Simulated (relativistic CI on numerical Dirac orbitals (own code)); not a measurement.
## Line list: Forbidden lines, Bh XXXIX

Method of calculation: Dirac-Coulomb-Breit CI, separate exchange-only KLI orbitals for each configuration, QED by a radiative potential, unscaled Slater integrals (own radial code, finite nucleus).

CI space (outside the closed core [Kr] 4d10 4f14): 5s2.5p6.5d, 5s2.5p6.5f, 5s2.5p5.5d2, 5s2.5p6.5g, 5s2.5p5.5d.5f, 5s2.5p6.6s, 5s.5p6.5d2, 5s2.5p6.6p, 5s2.5p5.5d.5g, 5s.5p6.5d.5f, 5s2.5p6.6d, 5s2.5p5.5d.6s, 5s.5p6.5d.5g, 5s2.5p6.6f, 5s2.5p5.5d.6p, 5s2.5p6.7s, 5s2.5p6.7p, 5s2.5p6.6g, 5s.5p6.5f.6s, 5p6.5d3, 5p5.5d4, 5p5.5d3.5f, 5p6.5d.5f2, 5p6.5f3, 5p5.5d2.5f2, 5p6.5f2.5g, 5p5.5d.5f3, 5p6.5f2.6s, 5s.5p6.5f2, 5s.5p5.5f3. Double excitations out of closed p, d and f shells are left out; levels of such configurations are missing from the list, as are those of other unlisted configurations, and high levels can miss mixing partners. These lack a partner that the ground configuration has and come out too high: 5s2.5p5.5d.5g, 5s2.5p5.5d.6s, 5s2.5p5.5d.6p, 5s2.5p6.6p, 5s2.5p6.6d.

| λ vac (Å) | Lower | Upper | Type | A (s⁻¹) | E lower (eV) | E upper (eV) |
| --- | --- | --- | --- | --- | --- | --- |
| 42.229 | 5s2.5p5.5d2 4D°_5/2 [8] | 5s2.5p5.5d.6s 4F°_9/2 [139] | E2 | 4.18e+07 | 175.955 | 469.552 |
| 42.609 | 5s2.5p5.5d2 4G°_9/2 [9] | 5s2.5p5.5d.6s 4F°_9/2 [139] | E2 | 7.37e+07 | 178.573 | 469.552 |
| 42.643 | 5s2.5p5.5d2 2G°_7/2 [6] | 5s2.5p5.5d.6s 2F°_7/2 [132] | E2 | 1.14e+08 | 151.204 | 441.951 |
| 42.699 | 5s2.5p5.5d2 4F°_7/2 [10] | 5s2.5p5.5d.6s 4F°_9/2 [139] | E2 | 7.36e+07 | 179.181 | 469.552 |
| 42.739 | 5s2.5p6.5d 2D_3/2 [1] | 5s2.5p6.6s 2S_1/2 [34] | E2 | 2.56e+08 | 0.000 | 290.093 |
| 42.994 | 5s2.5p5.5d2 4P°_5/2 [12] | 5s2.5p5.5d.6s 4F°_9/2 [139] | E2 | 2.46e+07 | 181.174 | 469.552 |
| 43.138 | 5s2.5p5.5d2 2H°_11/2 [13] | 5s2.5p5.5d.6s 4F°_9/2 [139] | E2 | 6.63e+07 | 182.137 | 469.552 |
| 47.720 | 5s2.5p5.5d2 2H°_11/2 [13] | 5s2.5p5.5d.6s 2F°_7/2 [132] | E2 | 1.33e+08 | 182.137 | 441.951 |
| 47.738 | 5s2.5p5.5d2 4G°_11/2 [23] | 5s2.5p5.5d.6s 4F°_9/2 [139] | E2 | 1.14e+08 | 209.834 | 469.552 |
| 47.936 | 5s2.5p6.5d 2D_5/2 [2] | 5s2.5p6.6s 2S_1/2 [34] | E2 | 2.68e+08 | 31.447 | 290.093 |
| 48.217 | 5s2.5p5.5d2 2F°_7/2 [25] | 5s2.5p5.5d.6s 4F°_9/2 [139] | E2 | 1.61e+07 | 212.412 | 469.552 |
| 48.484 | 5s2.5p5.5d2 4F°_9/2 [26] | 5s2.5p5.5d.6s 4F°_9/2 [139] | E2 | 2.10e+07 | 213.830 | 469.552 |
| 63.980 | 5s2.5p5.5d.5f 4I_15/2 [84] | 5s2.5p5.5d.5f 2I_13/2 [248] | E2 | 5.07e+06 | 402.608 | 596.395 |
| 63.980 | 5s2.5p5.5d.5f 4I_15/2 [84] | 5s2.5p5.5d.5f 2I_13/2 [248] | M1 | 3.17e+07 | 402.608 | 596.395 |
| 64.219 | 5s2.5p5.5d2 4D°_5/2 [8] | 5s2.5p5.5d2 4P°_1/2 [45] | E2 | 6.18e+06 | 175.955 | 369.019 |
| 64.754 | 5s2.5p5.5d2 4G°_11/2 [23] | 5s2.5p5.5d2 2G°_9/2 [79] | E2 | 4.85e+06 | 209.834 | 401.303 |
| 64.754 | 5s2.5p5.5d2 4G°_11/2 [23] | 5s2.5p5.5d2 2G°_9/2 [79] | M1 | 3.28e+07 | 209.834 | 401.303 |
| 64.969 | 5s2.5p5.5d2 2F°_7/2 [25] | 5s2.5p5.5d2 2F°_5/2 [85] | M1 | 2.58e+07 | 212.412 | 403.250 |
| 65.417 | 5s2.5p5.5d.5f 4G_11/2 [90] | 5s2.5p5.5d.5f 2I_13/2 [248] | M1 | 2.73e+06 | 406.866 | 596.395 |
| 65.417 | 5s2.5p5.5d.5f 4G_11/2 [90] | 5s2.5p5.5d.5f 2I_13/2 [248] | E2 | 3.17e+06 | 406.866 | 596.395 |
| 65.510 | 5s2.5p5.5d2 2D°_5/2 [24] | 5s2.5p5.5d2 2G°_9/2 [79] | E2 | 1.91e+06 | 212.043 | 401.303 |
| 65.718 | 5s2.5p5.5d2 2H°_11/2 [13] | 5s2.5p5.5d2 2H°_9/2 [48] | E2 | 4.80e+06 | 182.137 | 370.798 |
| 65.718 | 5s2.5p5.5d2 2H°_11/2 [13] | 5s2.5p5.5d2 2H°_9/2 [48] | M1 | 3.20e+07 | 182.137 | 370.798 |
| 65.956 | 5s2.5p5.5d2 2G°_7/2 [14] | 5s2.5p5.5d2 2H°_9/2 [48] | M1 | 2.18e+06 | 182.818 | 370.798 |
| 65.956 | 5s2.5p5.5d2 2G°_7/2 [14] | 5s2.5p5.5d2 2H°_9/2 [48] | E2 | 2.70e+06 | 182.818 | 370.798 |
| 66.134 | 5s2.5p5.5d2 4F°_9/2 [26] | 5s2.5p5.5d2 2G°_9/2 [79] | E2 | 6.80e+06 | 213.830 | 401.303 |
| 66.134 | 5s2.5p5.5d2 4F°_9/2 [26] | 5s2.5p5.5d2 2G°_9/2 [79] | M1 | 1.59e+07 | 213.830 | 401.303 |
| 67.003 | 5s2.5p5.5d.5f 4G_11/2 [99] | 5s2.5p5.5d.5f 2I_13/2 [248] | M1 | 3.12e+06 | 411.353 | 596.395 |
| 67.003 | 5s2.5p5.5d.5f 4G_11/2 [99] | 5s2.5p5.5d.5f 2I_13/2 [248] | E2 | 3.31e+06 | 411.353 | 596.395 |
| 67.166 | 5s2.5p5.5d2 2S°_1/2 [15] | 5s2.5p5.5d2 4P°_1/2 [45] | M1 | 1.08e+07 | 184.425 | 369.019 |
| 67.275 | 5s2.5p5.5d2 2F°_7/2 [16] | 5s2.5p5.5d2 2H°_9/2 [48] | M1 | 2.99e+06 | 186.504 | 370.798 |
| 67.275 | 5s2.5p5.5d2 2F°_7/2 [16] | 5s2.5p5.5d2 2H°_9/2 [48] | E2 | 3.40e+06 | 186.504 | 370.798 |
| 67.328 | 5s2.5p5.5d.5f 4H_13/2 [101] | 5s2.5p5.5d.5f 2I_13/2 [248] | E2 | 5.67e+06 | 412.245 | 596.395 |
| 67.328 | 5s2.5p5.5d.5f 4H_13/2 [101] | 5s2.5p5.5d.5f 2I_13/2 [248] | M1 | 1.55e+07 | 412.245 | 596.395 |
| 68.083 | 5s2.5p5.5d2 4D°_5/2 [17] | 5s2.5p5.5d2 4P°_1/2 [45] | E2 | 9.56e+06 | 186.911 | 369.019 |
| 68.096 | 5s2.5p5.5d2 2G°_9/2 [19] | 5s2.5p5.5d2 2H°_9/2 [48] | E2 | 5.53e+06 | 188.726 | 370.798 |
| 68.096 | 5s2.5p5.5d2 2G°_9/2 [19] | 5s2.5p5.5d2 2H°_9/2 [48] | M1 | 1.47e+07 | 188.726 | 370.798 |
| 68.462 | 5s2.5p5.5d2 4S°_3/2 [18] | 5s2.5p5.5d2 4P°_1/2 [45] | M1 | 2.26e+07 | 187.919 | 369.019 |
| 68.963 | 5s2.5p5.5d2 2F°_7/2 [28] | 5s2.5p5.5d2 2G°_9/2 [79] | M1 | 2.97e+06 | 221.520 | 401.303 |
| 68.963 | 5s2.5p5.5d2 2F°_7/2 [28] | 5s2.5p5.5d2 2G°_9/2 [79] | E2 | 3.32e+06 | 221.520 | 401.303 |
| 70.715 | 5s2.5p5.5d2 2F°_5/2 [20] | 5s2.5p5.5d2 2H°_9/2 [48] | E2 | 2.50e+06 | 195.469 | 370.798 |
| 75.595 | 5s2.5p5.5d2 2P°_1/2 [22] | 5s2.5p5.5d2 4P°_1/2 [45] | M1 | 1.11e+07 | 205.008 | 369.019 |
| 75.749 | 5s2.5p5.5d2 2D°_5/2 [32] | 5s2.5p5.5d2 2G°_9/2 [79] | E2 | 1.93e+06 | 237.625 | 401.303 |
| 396.61 | 5s2.5p5.5d2 4G°_9/2 [9] | 5s2.5p5.5d2 4G°_11/2 [23] | M1 | 2.12e+05 | 178.573 | 209.834 |
| 453.02 | 5s2.5p5.5d2 2G°_7/2 [6] | 5s2.5p5.5d2 4G°_9/2 [9] | M1 | 1.97e+05 | 151.204 | 178.573 |

Terms are leading LS components. Brackets give the number of a level in order of energy, since labels repeat. The list gives strong lines, with weight on those to low levels, among the lowest 400 of 7543 levels, so that lines to higher ones, which can be the strongest, are missing. Levels whose partners in the same complex of configurations lie outside the list can be far off, and so can their lines. Rates are taken at the computed energies, electric ones in the length gauge.

At this charge energies of transitions that change n are usually good to better than 1 %, and those within a shell (Δn = 0) to a few per cent.

LS names give the leading component of a level, which can be under half, so a name can repeat, a term be missing and a line seem to break the LS rules.

The run behind this took 11 s of wall time on one thread of Intel Xeon 6975P-C (Granite Rapids). The host was shared, so the time is rough.
